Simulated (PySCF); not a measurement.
GeI, charge +1, singlet, geometry from GFN2-xTB (a state made from the parent by changing its charge) (core potentials on I). Base run: PySCF with M062X/def2-SVP.

Here is a job for PySCF.
```python
from pyscf import gto, scf, dft

mol = gto.M(
    atom='''
Ge   -0.00000000   -0.00000000   -1.52512381
I     0.00000000    0.00000000    0.92082947
''',
    basis='def2-svp',
    ecp={'I': 'def2-svp'},
    charge=1,
    verbose=4,
    symmetry=True,
)

mf = dft.RKS(mol)
mf.xc = 'm062x'
mf.kernel()
mf.analyze()
```

Each row names what was changed in the base input (with any setting that the change needs).

```tsv
change	ΔE vs base (eV)	point group used	SCF cycles
base	0.00	Coov	12
symmetry_subgroup = C2v	0.00	C2v	12
symmetry = off	0.00	C1	12
```
